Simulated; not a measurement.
Polarisability of the sulfur ion S+, [Ne] 3s2 3p3, at imaginary frequency. Method: scalar-relativistic Kohn-Sham, PBE, spin-polarised, spherical densities, finite nucleus; open shells are filled with parallel spins first; Fermi nuclear charge, rms radius 3.2611 fm; computed with a radial shooting solver on a logarithmic mesh with Libxc functionals. Response by self-consistent Sternheimer equations with the Hartree and adiabatic LDA kernel, the relativistic mass of each level held fixed and spin-orbit coupling left out.

w (hartree),alpha1(iw) (bohr^3)
0.00266,10.91
0.0143,10.91
0.0360,10.87
0.0697,10.75
0.118,10.47
0.186,9.881
0.280,8.839
0.413,7.277
0.605,5.350
0.892,3.438
1.35,1.919
2.12,0.9341
3.59,0.3974
6.94,0.1425
17.5,0.03285

Static values: alpha1 = 10.91 bohr^3 (1.617 angstrom^3; uncoupled 17.40). C6 = 53.52, triple-dipole C9 = 430.2 atomic units. One-pole (London) frequency 4 C6 / (3 alpha1^2) = 0.599 hartree, against 0.658 for minus the highest occupied eigenvalue.

Time and hardware: the calculation behind this took 0.36 s of wall time on one thread (processor not recorded).
